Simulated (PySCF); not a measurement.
These 3 structures share the formula C7H8. Method: PySCF 2.14.0, PBE0-D3(BJ)/def2-SVP geometry optimisation, gas phase. Energies are electronic, without zero-point or thermal terms, for one conformer each. No frequencies were run at this level. Point groups hold within 0.08 Å.

Question: Rank from lowest to highest electronic energy at this level (kcal/mol).
A. `C1=C[C@H]2C=C[C@@H]1C2`
B. methyl divinyl acetylene, `C(C#CC(=C)C)=C`
C. `C#C[C@@H]1C[C@@H]2C[C@@H]21`

Answer: A (0.0), B (26.3), C (38.8).

As drawn, the lowest has a C=C bond outside aromatic rings, which the highest lacks; the highest has a three-membered ring, a four-membered ring and a C≡C bond, which the lowest lacks.

```
                     SMILES      E (Eh)  E rel (kcal/mol)  dipole (D)  point group      A, B, C (MHz)
     C1=C[C@H]2C=C[C@@H]1C2  -270.97791               0.0        0.02          C2v   4312, 3628, 3198
               C=CC#CC(=C)C  -270.93601              26.3        0.28            –  7826, 1126, 991.4
C#C[C@@H]1C[C@@H]2C[C@@H]21  -270.91613              38.8        0.90           C1   5797, 2132, 1888
```

Time and hardware: 3 timed runs behind this (PBE0-D3(BJ)/def2-SVP geometry optimisation; inputs of 15 atoms) took 41 to 97 s of wall time each, on one thread (processor not recorded).
